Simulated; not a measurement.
Reactions of `[SiH3]OCS[SiH3]`.

Isolated molecules relaxed with PBE0-D4/def2-TZVP; ΔE leaves out vibrations. CCSD(T)/CBS adds triple-zeta CCSD(T) − MP2 to the extrapolated MP2 energy (def2 sets, frozen cores). This one scheme is used for every species. Functionals use def2-TZVPP. B3LYP here is the variant with VWN-RPA as its local correlation; programs differ in this. def2 core potentials past Kr. For Te outer-core shells are correlated without core-valence functions, which leaves a few kJ/mol of doubt a bond. One conformer a species, not always the lowest.

```
                                                       reaction  CCSD(T)/CBS(def2) (kJ/mol)
                          `[SiH3]OCS[SiH3]` → `O[SiH2]SC[SiH3]`                         -93
      `[SiH3]OCS[SiH3]` + `CC=N` → `C/C=N\[SiH3]` + `OCS[SiH3]`                          53
                `[SiH3]OCS[SiH3]` + H₂ → `CS[SiH3]` + `O[SiH3]`                        -107
`[SiH3]OCS[SiH3]` + `OB(Cl)CF` → `FCB(Cl)O[SiH3]` + `[SiH3]OCS`                           ?
  `[SiH3]OCS[SiH3]` + `N=C(F)F` → `FC(F)=N[SiH3]` + `[SiH3]OCS`                           7
         `[SiH3]OCS[SiH3]` + H₂Te → `[SiH3]OC[TeH]` + `[SiH3]S`                         -14
          `[SiH3]OCS[SiH3]` + `C=N` → `C=NCO[SiH3]` + `[SiH3]S`                           ?
                     `[SiH3]OCS[SiH3]` → `[SiH3]OCS` + `[SiH2]`                           ?
    `[SiH3]OCS[SiH3]` + `CC(C)S` → `CC(C)S[SiH3]` + `OCS[SiH3]`                          27
                        `[SiH3]OCS[SiH3]` → `C[Si](O)([SiH3])S`                        -165
```

**Question.** Fill in the missing values. (Best estimate.)

**Answer.** The program gave: `[SiH3]OCS[SiH3]` + `OB(Cl)CF` → `FCB(Cl)O[SiH3]` + `[SiH3]OCS`: -43.6 kJ/mol; `[SiH3]OCS[SiH3]` + `C=N` → `C=NCO[SiH3]` + `[SiH3]S`: -17.7 kJ/mol; `[SiH3]OCS[SiH3]` → `[SiH3]OCS` + `[SiH2]`: +292.1 kJ/mol.

Largest T1 diagnostic: 0.014, for `[SiH2]`.

Wall times of runs on species here (2 to 15 atoms): PBE0-D4/def2-TZVPP single point (22 runs), 0.05 to 6 s each on 2 to 4 threads, plus one NVIDIA H100 GPU for one of the runs; CCSD(T)/def2-TZVPP single point (22 runs), 0.1 s to 6.6 min each on 2 to 4 threads, plus one NVIDIA H100 GPU for one of the runs. They ran on various AMD EPYC, Arm Neoverse and Intel Xeon processors (where recorded). Some hosts and some GPUs were shared, and the program was a development build.
